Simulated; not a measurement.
Values are calculated unless marked as measured or tabulated.
Ionisation of neutral radon, [Rn], to [Hg] 6p5 as the strength of local exchange is varied. Level of theory: Dirac Kohn-Sham, Slater X-alpha exchange (alpha = 2/3 is LDA exchange), no correlation, spin-unpolarised, spherical densities, finite nucleus; Fermi nuclear charge, rms radius 5.6915 fm (a radial shooting solver on a logarithmic mesh with Libxc functionals).

alpha  E(Rn) (hartree)  exchange (hartree)  IE (eV)  -e of the level emptied (eV)  <r> of it (bohr)
0.667      -23590.8328           -402.9167   10.993                 5.819 (6p3/2)             2.631
0.82       -23683.4401           -497.3124   12.667                 7.249 (6p3/2)             2.532
0.846      -23699.2138           -513.4264   12.962                 7.504 (6p3/2)             2.516
0.854      -23704.0694           -518.3889   13.053                 7.583 (6p3/2)             2.511
0.948      -23761.1980           -576.8477   14.148                 8.535 (6p3/2)             2.458

NIST Atomic Spectra Database: 10.749 eV (measured). The central value is not met in this range of alpha. Spin polarisation and multiplet splitting are left out, so open shells lie too high by an amount that depends on their filling. Sharing an open shell by 2j + 1 raises it above the true ground level by a part of the spin-orbit splitting, which enters the differences from NIST.

Beside tabulated values, note that spin-unpolarised runs miss the spin-polarisation part of the exchange energy of open shells.

Cost: 10 timed runs behind this took 0.14 to 0.15 s of wall time each (median 0.15 s), on one thread (processor not recorded).
